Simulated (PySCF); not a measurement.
Spin–spin couplings to the heavy atom in `FP(F)[Te][SiH3]`, F2H3PSiTe

Geometry:
| atom | x (Å) | y (Å) | z (Å) |
| --- | --- | --- | --- |
| F1 | 2.624 | -1.466 | 0.671 |
| P2 | 1.784 | -0.093 | 0.648 |
| F3 | 2.959 | 0.828 | 0.047 |
| Te4 | 0.423 | -0.458 | -1.425 |
| Si5 | -1.628 | 0.194 | -0.131 |
| H6 | -1.406 | 1.501 | 0.554 |
| H7 | -1.984 | -0.841 | 0.882 |
| H8 | -2.717 | 0.317 | -1.142 |

[PySCF 2.14.0: indirect couplings; PBE0/pcJ-1 (dyall-v2z on Te, pcJ-1 with s functions decontracted on Si, pcJ-1 with s functions decontracted on P), gas phase, Gaussian nuclear model, PBE0-D3(BJ)/def2-SVP geometry]

Non-relativistic values:
| coupling | atoms | J (Hz) |
| --- | --- | --- |
| 1J(125Te,31P) | Te4 – P2 | 758.1 |
| 1J(125Te,29Si) | Te4 – Si5 | -270.7 |
| 2J(125Te,19F) | Te4 – F1/F3 | -108.0 |
| 2J(125Te,1H) | Te4 – H6/H7/H8 | -31.1 |

What do scalar relativity and two-component X2C with spin–orbit coupling give?

## Answers


| coupling | atoms | scalar (Hz) | with spin–orbit (Hz) |
| --- | --- | --- | --- |
| 1J(125Te,31P) | Te4 – P2 | 771.7 | 697.2 |
| 1J(125Te,29Si) | Te4 – Si5 | -428.6 | -388.3 |
| 2J(125Te,19F) | Te4 – F1/F3 | -77.3 | -76.3 |
| 2J(125Te,1H) | Te4 – H6/H7/H8 | -32.7 | -27.3 |

The largest listed coupling, 1J(125Te,31P), ends at 0.92 times its non-relativistic value: scalar relativity adds +13.6 Hz and spin–orbit coupling -74.5 Hz. Couplings to P, Si carry a basis uncertainty of about 7 % in this double-zeta set. Equivalent partners are averaged, as under fast rotation. In the static structure 2J(125Te,1H) spreads over 14.6, 10.9, -107.4 Hz.

Time and hardware: 3 timed runs behind this (inputs of 8 atoms) took 92 s to 2.3 min of wall time each, on one thread of AMD EPYC 7B13. The hosts were shared with other jobs, which can slow a run.
